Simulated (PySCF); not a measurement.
Constitutional and geometric isomers with formula C2H5NSi. Isolated molecules, 0 K electronic values unless said otherwise. One relaxed conformer stands for each flexible species; it need not be the lowest. Strings in code marks are SMILES.

The LUMO from two functionals at the same geometries (B3LYP-D3(BJ)/def2-TZVP), both in PySCF: PBE-D3(BJ)/def2-TZVP and M06-2X/def2-TZVP. 

```json
[
 {"species": "`C=NC=[SiH2]` (C–N–C–Si torsion 180°)", "M06-2X/def2-TZVP (eV)": "-1.05"},
 {"species": "`C[SiH]=C=N`", "M06-2X/def2-TZVP (eV)": "-0.79"},
 {"species": "`C=CN=[SiH2]` (C–C–N–Si torsion 55°)", "M06-2X/def2-TZVP (eV)": "-1.11"},
 {"species": "`C1=[SiH]CN1`", "M06-2X/def2-TZVP (eV)": "-0.47"},
 {"species": "`C=[SiH]N=C` (C–N–Si–C torsion 47°)", "M06-2X/def2-TZVP (eV)": "-0.73"}
]
```

**Question.** What does PBE-D3(BJ)/def2-TZVP give for each?

**Answer.** 
- `C=NC=[SiH2]` (C–N–C–Si torsion 180°): -2.67
- `C[SiH]=C=N`: -2.28
- `C=CN=[SiH2]` (C–C–N–Si torsion 55°): -2.77
- `C1=[SiH]CN1`: -2.15
- `C=[SiH]N=C` (C–N–Si–C torsion 47°): -2.66
Over these rows, drawn at random from the members with no instability flagged (it was tested for open shells, ions and some series alone), PBE minus M06-2X: mean -1.67 eV, from -1.93 eV to -1.49 eV.
